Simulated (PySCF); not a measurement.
Species: CH₁₂B₉Si (charge -1).
Structure used (PBE0-D3(BJ)/def2-SVP), in Å, numbered top down from 1:
```xyz
23
CH12B9Si angstrom
B      0.2855    0.2188   -1.8350
Si    -0.1972    0.8328    0.8856
B      1.3996    0.5312   -0.4307
B      1.1689   -1.1494   -1.0460
B     -0.6417   -1.2549   -1.3433
B      0.9052   -0.8861    0.7297
B      0.0468    1.5934   -0.8773
B     -0.9887   -0.9961    0.4199
B      0.1429   -2.1508   -0.1193
B     -1.2453    0.3760   -0.8666
H      0.4666    0.4278   -3.0124
C     -0.5274    1.6916    2.5147
H     -0.4488    0.9814    3.3495
H     -1.5413    2.1189    2.5044
H      0.1929    2.5087    2.6659
H      2.5251    0.9672   -0.3590
H      2.1164   -1.6382   -1.6186
H     -1.2969   -1.8383   -2.1771
H      1.5656   -1.1170    1.7202
H      0.0326    2.7557   -1.1985
H     -1.9004   -1.3215    1.1501
H      0.1753   -3.3383    0.0854
H     -2.3784    0.6765   -1.1633
```

The closed-shell ground state was solved at several levels (PySCF, density fitting, gas phase, non-relativistic). No diffuse functions stand in pcSseg-1, which bears on an anion's orbital energies.

```csv
level,basis functions,total energy (Eh),HOMO (eV),LUMO (eV),gap (eV)
wB97X-D/def2-SVPD,320,-558.3247,-4.63,4.62,9.25
PBE0/pcSseg-1,254,-558.1603,-2.94,3.41,6.35
```

(1) Estimate the row for wB97X-D/pcSseg-1, a basis of 254 functions; the other rows only guide the guess.

(2) Over all these levels, which gives the widest orbital gap and which the narrowest?

Answers

(1) Total energy -558.5329 Eh, HOMO -4.63 eV, LUMO 5.11 eV, gap 9.74 eV.

(2) wB97X-D/pcSseg-1 (range-separated hybrid) has the widest, 9.74 eV, and PBE0/pcSseg-1 (global hybrid, 25 % exact exchange) the narrowest, 6.35 eV. The two share the basis. From the narrowest to the widest the HOMO moves by -1.69 eV and the LUMO by +1.70 eV.

Note: wB97X-D ran without an empirical dispersion term, which enters the total energy and its gradient alone.

Wall time of the runs with 23 atoms in the input: wB97X-D/pcSseg-1 NMR shielding, 90 s; PBE0/pcSseg-1 NMR shielding, 1.7 min; TDDFT wB97X-D/def2-SVPD, 2.9 min. They ran on one thread of Intel Xeon Platinum 8488C. This isn't a like-for-like benchmark. The hosts were shared with other jobs, which can slow a run.
